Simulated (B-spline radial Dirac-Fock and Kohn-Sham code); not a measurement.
Level of theory: a relativistic independent-particle model: LDA orbitals of the hole state, radiative multipoles to third order, Auger rates from the Coulomb interaction with a continuum orbital, Dirac-Fock energies; a radial atomic solver. Free neutral atoms.

Problem. Order these holes by fluorescence yield, smallest first.
A. Cr L2 (2p1/2)
B. Ag M5 (3d5/2)
C. Sg L2 (2p1/2)
D. Re L2 (2p1/2)
E. La L3 (2p3/2)

Solution. B (0.000218), A (0.00328), E (0.112), D (0.298), C (0.602).

Values without a named source are computed, but for edge energies of neutral atoms, which are taken from tables.
